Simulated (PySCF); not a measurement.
Geometries of 2 isomers of C4H5F3O2, from PySCF, PBE0-D3(BJ)/def2-SVP geometry optimisation, gas phase. One conformer each, no zero-point energy, no frequencies.

Task: Which isomer lies lower at this level?
A.
```xyz
14
angstrom
C     -1.976   -0.549    0.642
C     -1.232    0.692    0.209
O      0.148    0.639    0.599
C      0.963   -0.048   -0.179
O      0.684   -0.625   -1.189
C      2.390    0.000    0.397
F      3.201   -0.742   -0.335
F      2.843    1.252    0.403
F      2.403   -0.455    1.646
H     -3.044   -0.444    0.402
H     -1.880   -0.705    1.727
H     -1.595   -1.437    0.118
H     -1.282    0.827   -0.882
H     -1.621    1.593    0.700
```
B.
```xyz
14
angstrom
C      2.398    0.187    0.127
C      1.109   -0.438   -0.300
O      0.921   -1.056   -1.309
O      0.139   -0.202    0.620
C     -1.163   -0.618    0.295
C     -1.992    0.583   -0.101
F     -2.109    1.457    0.898
F     -3.217    0.188   -0.450
F     -1.448    1.224   -1.136
H      2.597   -0.019    1.187
H      2.315    1.279    0.015
H      3.212   -0.183   -0.505
H     -1.149   -1.328   -0.544
H     -1.617   -1.081    1.181
```

Result: B. That is `CC(=O)OCC(F)(F)F` (2,2,2-trifluoroethyl acetate), 8.9 kcal/mol below the other.

```csv
SMILES,atoms numbered as above,E (Eh),relative (kcal/mol),relative (kJ/mol),dipole (D)
CC(=O)OCC(F)(F)F,[CH3:1][C:2](=[O:3])[O:4][CH2:5][C:6]([F:7])([F:8])[F:9],-604.37224,0.0,0.0,2.21
CCOC(=O)C(F)(F)F,[CH3:1][CH2:2][O:3][C:4](=[O:5])[C:6]([F:7])([F:8])[F:9],-604.35811,8.9,37.1,2.99
```

Cost: of two timed runs behind this (PBE0-D3(BJ)/def2-SVP geometry optimisation; inputs of 14 atoms), the shorter took 2.3 min of wall time and the longer 3.3 min, on one thread (processor not recorded).
